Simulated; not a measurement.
Reactions of CH7AlOSi2, SMILES `[AlH2][CH]1O[SiH2][SiH2]1`.

Program: an electronic-structure code. Geometries: PBE0-D4/def2-TZVP. ΔE: electronic, gas phase. CCSD(T)/CBS is the MP2 limit (def2-TZVPP, def2-QZVPP) plus CCSD(T) − MP2 in def2-TZVPP, frozen cores. This one scheme is used for every species, atoms too. Open shells (•) are unrestricted, without spin–orbit coupling. Spin–orbit coupling would lower the free atoms: a little for Al, C, O, Si. Elements past krypton have def2 core potentials. For Br, Sn outer-core shells are correlated without core-valence functions, so the limit isn't a true one: a few kJ/mol of doubt a bond, and 10 to 20 or more in all where bonds break to atoms. Scalar relativity is left out up to krypton. Each species was taken in one conformer, which may not be the lowest.

Order these by ΔE at CCSD(T)/CBS, lowest first. (An estimate is asked.)
A. `[AlH2][CH]1O[SiH2][SiH2]1` + `NC#C[SiH3]` → `[AlH2][NH]C#C[SiH3]` + `C1O[SiH2][SiH2]1`
B. `[AlH2][CH]1O[SiH2][SiH2]1` + `[SH][SnH3]` → `[AlH2][S][SnH3]` + `C1O[SiH2][SiH2]1`
C. `[AlH2][CH]1O[SiH2][SiH2]1` + `O[SiH](O)Br` → `O[SiH](Br)[O][AlH2]` + `C1O[SiH2][SiH2]1`
D. `[AlH2][CH]1O[SiH2][SiH2]1` → Al• + C• + 7 H• + O• + 2 Si•
E. `[AlH2][CH]1O[SiH2][SiH2]1` + `C#CC#C` → `C#CC#[C][AlH2]` + `C1O[SiH2][SiH2]1`
F. `[AlH2][CH]1O[SiH2][SiH2]1` + `O=C[SiH2][SiH3]` → `O=C[SiH2][SiH2][AlH2]` + `C1O[SiH2][SiH2]1`
G. `[AlH2][CH]1O[SiH2][SiH2]1` + H–F → `FC1O[SiH2][SiH2]1` + `[AlH3]`

C (-40.5 kcal/mol), B (-32.3 kcal/mol), A (-27.0 kcal/mol), E (-17.3 kcal/mol), F (-4.1 kcal/mol), G (+15.2 kcal/mol), D (+914.2 kcal/mol).

Largest T1 diagnostic: 0.018, for Al•.

Wall times of runs on species here (2 to 12 atoms): PBE0-D4/def2-TZVPP single point (15 runs), 0.15 to 7 s each; MP2/def2-QZVPP single point (12 runs), 4.4 to 44 s each; PBE0-D4/def2-TZVP relaxation (15 runs), 0.76 s to 2.9 min each; PBE0-D4/def2-TZVP vibrational analysis (11 runs), 1.2 s to 3.7 min each. They ran on 2 to 4 threads of various Arm Neoverse and Intel Xeon processors (where recorded). Some hosts were shared, so the times are rough. The program was a development build.
